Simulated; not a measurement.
Mulliken charges of C$_{2}$H$_{3}$AlFN, SMILES `N=[C]1[AlH][CH]1F` from PBE/def2-TZVPP (PBE0-D4/def2-TZVP geometry).

```json
{"atom": "N1", "x (Å)": "-1.108", "y (Å)": "0.305", "z (Å)": "1.478", "charge (e)": "-0.267"}
{"atom": "C2", "x (Å)": "-0.348", "y (Å)": "-0.234", "z (Å)": "0.625", "charge (e)": "-0.092"}
{"atom": "Al3", "x (Å)": "1.527", "y (Å)": "-0.365", "z (Å)": "0.170", "charge (e)": "0.285"}
{"atom": "C4", "x (Å)": "-0.140", "y (Å)": "-0.085", "z (Å)": "-0.843", "charge (e)": "0.057"}
{"atom": "F5", "x (Å)": "-0.826", "y (Å)": "0.847", "z (Å)": "-1.572", "charge (e)": "-0.186"}
{"atom": "H6", "x (Å)": "-1.842", "y (Å)": "0.863", "z (Å)": "1.028", "charge (e)": "0.157"}
{"atom": "H7", "x (Å)": "3.096", "y (Å)": "-0.301", "z (Å)": "0.351", "charge (e)": "-0.042"}
{"atom": "H8", "x (Å)": "-0.268", "y (Å)": "-1.087", "z (Å)": "-1.293", "charge (e)": "0.089"}
```

**Question.** By hand: the dipole of these point charges (1 e Å = 4.8032 D).

**Answer.** Σ q r = (0.466, -0.275, -0.128) e Å, of length 0.556 e Å = 2.67 D.

**Question.** How does the dipole of the full density compare? (Estimate.)

**Answer.** Computed: (0.446, -0.181, -0.247) e Å, 2.60 D; the point charges give 1.03 times that, at 16° from its direction.

Point charges leave out the atoms' own dipoles, such as those of lone pairs, and Mulliken's split depends on the basis, so the close match here is no proof of good charges.

Wall times of runs on this molecule (8 atoms): PBE0-D4/def2-TZVPP single point, 3.4 s; PBE0-D4/def2-TZVP relaxation, 63 s; PBE0-D4/def2-TZVP vibrational analysis, 2.7 min. They ran on 2 threads of Intel Xeon Platinum 8375C. The hosts were shared with other jobs. The program was a development build.
